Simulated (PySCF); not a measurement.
Positional isomers: propene hydroxy+silyl. Gas-phase values, no solvent. One relaxed conformer stands for each flexible species; it need not be the lowest. Strings in code marks are SMILES.

These are PBE0-D3(BJ)/def2-TZVP run with PySCF values and carry that method's errors. All candidates: neutral, multiplicity 1. Excitations are Tamm–Dancoff values on a coarser integration grid. The basis has no diffuse functions, so Rydberg states are missing or too high.

```
Property                                       Result
-------------------------------------------  --------
brightest of the four lowest singlets (TDA)   6.75 eV
HOMO                                         -6.63 eV
S1 excitation (TDA)                           5.88 eV
```

### Question
Name which member has these values.
A. `C=C[C@@H](O)[SiH3]` (C–C–C–Si torsion 120°, Si–C–O–H torsion -66°)
B. `C/C=C(\O)[SiH3]` (Si–C–O–H torsion 180°)
C. `C=C([SiH3])CO` (Si–C–C–O torsion -45°, C–C–O–H torsion -59°)
D. `O/C=C/C[SiH3]` (H–O–C–C torsion -1°, C–C–C–Si torsion -111°)

### Answer
B, `C/C=C(\O)[SiH3]` (Si–C–O–H torsion 180°). The others give `C=C[C@@H](O)[SiH3]` (C–C–C–Si torsion 120°, Si–C–O–H torsion -66°): 6.23 eV, -7.15 eV, 6.23 eV; `O/C=C/C[SiH3]` (H–O–C–C torsion -1°, C–C–C–Si torsion -111°): 6.59 eV, -6.36 eV, 5.96 eV; `C=C([SiH3])CO` (Si–C–C–O torsion -45°, C–C–O–H torsion -59°): 7.26 eV, -7.78 eV, 6.08 eV
